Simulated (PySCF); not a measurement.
C6H8Si.
SMILES: `C#C[SiH]1CC=CC1`

Theory: PBE0-D3(BJ)/def2-SVP geometry optimisation, gas phase (PySCF).

Take the most abundant isotopes and a rigid rotor. 

Question: Give the principal moments of inertia and the rotational constants in MHz.

Answer: Ia = 116.68, Ib = 337.43, Ic = 378.88 u·Å²; 505379 MHz·u·Å²/I gives A = 4331, B = 1498, C = 1334 MHz.

Question: Classify the top.

Answer: An asymmetric top. Ray's parameter κ = (2B − A − C)/(A − C) = -0.891; −1 is the prolate and +1 the oblate limit.

Question: What does the inertial defect say?

Answer: Not planar: Δ = Ic − Ia − Ib = -75.24 u·Å². For a rigid frame Δ = −2 Σ m c², so Σ m c² = 37.62 u·Å² lies off the ab plane: 10.70 from hydrogen and 26.92 from heavier atoms. The atom farthest from that plane is 2.18 Å away.

Question: Give the coordinates in the principal-axis frame, origin at the centre of mass.

Answer: The sense of each axis is arbitrary; atoms in the order of the calculation.
```json
{"atom": "C1", "mass (u)": "12.000", "a (Å)": "3.040", "b (Å)": "-0.001", "c (Å)": "0.699"}
{"atom": "C2", "mass (u)": "12.000", "a (Å)": "1.966", "b (Å)": "0.000", "c (Å)": "0.125"}
{"atom": "Si3", "mass (u)": "27.977", "a (Å)": "0.329", "b (Å)": "0.002", "c (Å)": "-0.710"}
{"atom": "C4", "mass (u)": "12.000", "a (Å)": "-0.789", "b (Å)": "-1.413", "c (Å)": "-0.116"}
{"atom": "C5", "mass (u)": "12.000", "a (Å)": "-1.938", "b (Å)": "-0.672", "c (Å)": "0.517"}
{"atom": "C6", "mass (u)": "12.000", "a (Å)": "-1.937", "b (Å)": "0.669", "c (Å)": "0.518"}
{"atom": "C7", "mass (u)": "12.000", "a (Å)": "-0.790", "b (Å)": "1.414", "c (Å)": "-0.113"}
{"atom": "H8", "mass (u)": "1.008", "a (Å)": "3.991", "b (Å)": "-0.002", "c (Å)": "1.201"}
{"atom": "H9", "mass (u)": "1.008", "a (Å)": "0.566", "b (Å)": "0.004", "c (Å)": "-2.184"}
{"atom": "H10", "mass (u)": "1.008", "a (Å)": "-0.279", "b (Å)": "-2.074", "c (Å)": "0.605"}
{"atom": "H11", "mass (u)": "1.008", "a (Å)": "-1.126", "b (Å)": "-2.062", "c (Å)": "-0.943"}
{"atom": "H12", "mass (u)": "1.008", "a (Å)": "-2.761", "b (Å)": "-1.234", "c (Å)": "0.973"}
{"atom": "H13", "mass (u)": "1.008", "a (Å)": "-2.761", "b (Å)": "1.229", "c (Å)": "0.975"}
{"atom": "H14", "mass (u)": "1.008", "a (Å)": "-0.282", "b (Å)": "2.075", "c (Å)": "0.609"}
{"atom": "H15", "mass (u)": "1.008", "a (Å)": "-1.128", "b (Å)": "2.063", "c (Å)": "-0.940"}
```

Question: Predict some low-J microwave lines.

Answer: The dipole components are |μa| = 0.06 D, |μb| = 0.00 D, |μc| = 0.36 D; the mirror of this Cs structure is the ac plane, so μb vanishes by symmetry and there are no b-type lines. The squared components, which scale the intensities, stand as 0.03 : 1.00 (a : c). Some lines, for components of 0.1 D or more:

```csv
type,branch,"J(Ka,Kc)",MHz,lower level (cm⁻¹)
c,Q,"2(1,2) ← 2(0,2)",2677,0.283
c,Q,"1(1,1) ← 1(0,1)",2833,0.094
c,R,"1(1,0) ← 0(0,0)",5829,0.000
c,Q,"2(2,1) ← 2(1,1)",8500,0.389
c,R,"2(1,1) ← 1(0,1)",8824,0.094
c,R,"2(2,0) ← 1(1,0)",14334,0.194
c,R,"2(2,1) ← 1(1,1)",14491,0.189
```

Question: Estimate the classical rotational partition function at 10 K, 100 K and 298.15 K.

Answer: Point group Cs, symmetry number σ = 1; q = (√π/σ)·√((kT/h)³/(ABC)), k/h = 20836.6 MHz/K: 1810 at 10 K, 57300 at 100 K, 295000 at 298.15 K.

No PBE0-D3(BJ)/def2-SVP frequencies stand behind this structure, so it isn't proved a minimum. Zero-point vibration and centrifugal distortion are left out.

Cost: the PBE0-D3(BJ)/def2-SVP geometry optimisation behind this (15 atoms in its input) took 54 s of wall time on one thread (processor not recorded).
